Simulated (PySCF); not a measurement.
# Two-dimensional NMR puzzle

Compound of formula C6H7Cl. Correlations simulated from computed shifts and the bond graph:

HSQC (one-bond C–H):
```tsv
δH	δC
6.22	120.2
5.95	124.1
5.49	120.2
2.74	27.3
2.70	28.2
```

COSY cross peaks (H two or three bonds apart, from the bond graph; peaks can be absent where the dihedral angle is near 90°):
```tsv
δH	δH
6.22	5.49
2.74	2.70
```

HMBC (two and three bonds, from the bond graph; two-bond peaks within aromatic rings are usually weak or absent):
```tsv
δH	δC
6.22	150.9, 146.8, 28.2
5.95	150.9, 146.8, 27.3
5.49	150.9, 146.8, 28.2
2.74	150.9, 146.8, 124.1, 28.2
2.70	150.9, 146.8, 120.2, 27.3
```

Carbons without hydrogens: δ 150.9, 146.8.

Computed data (PySCF 2.14): NMR shieldings at PBE0/pcSseg-1/GIAO, GFN2-xTB structure. No solvent model, no relativistic terms, equivalent nuclei averaged, single conformer.

References, each an isolated molecule treated in the same way: 1H and 13C vs TMS.

Exchangeable hydrogens are left out of these lists.

Which molecule is this?

Answers

`InChI=1S/C6H7Cl/c1-5-2-3-6(5)4-7/h4H,1-3H2/b6-4-`.

Structure with atom numbers: `[CH2:1]=[C:2]1[CH2:3][CH2:4]/[C:5]1=[CH:6]/[Cl:7]`; H(Xn) means a hydrogen on atom n. Ha(C1) is cis to C3; Hb(C1) is trans to C3.

- δC 150.9 is C2, a fully substituted alkene carbon.
- δC 146.8 is C5, a fully substituted alkene carbon.
- δC 124.1 is C6, an alkene CH (δH 5.95).
- δC 120.2 is C1, a terminal =CH2 carbon (δH 6.22, 5.49).
- δC 28.2 is C3, an allylic sp3 CH2 (δH 2.70).
- δC 27.3 is C4, an allylic sp3 CH2 (δH 2.74).
- HMBC from δH 6.22 reaches the proton-free carbons C2, C5.
- HMBC from δH 5.95 reaches the proton-free carbons C2, C5.
- HMBC from δH 5.49 reaches the proton-free carbons C2, C5.
- HMBC from δH 2.74 reaches the proton-free carbons C2, C5.
- COSY links 6.22–5.49, 2.74–2.70.

The data come from this structure; uniqueness wasn't tested.

Carbons that carry Cl, above all several Cl atoms, come out too deshielded, partly because spin–orbit coupling is missing. Shifts are as computed. Against solution values, carbons near 30 ppm lie about +3 ppm off and those near 130 ppm about +5 ppm; carbons on Cl a further +6 ppm (rms about the fit 2.1 ppm; single classes can miss by 10 ppm). Of 1328 compounds with measured shifts, 309 miss one by over three times the rms of a fit or turn the order of signals round; such compounds aren't used in these exercises. Signals without a measured value on file couldn't be tested in this way; 1H shifts scatter by 0.2 ppm about their fit, and single ones miss by 0.5 ppm.

Time and hardware: the PBE0/pcSseg-1 NMR shielding run behind this (14 atoms in its input) needed 15 s of wall time on one thread of Arm Neoverse V2, with a peak memory of 0.73 GiB. The host was shared, so the time is rough.
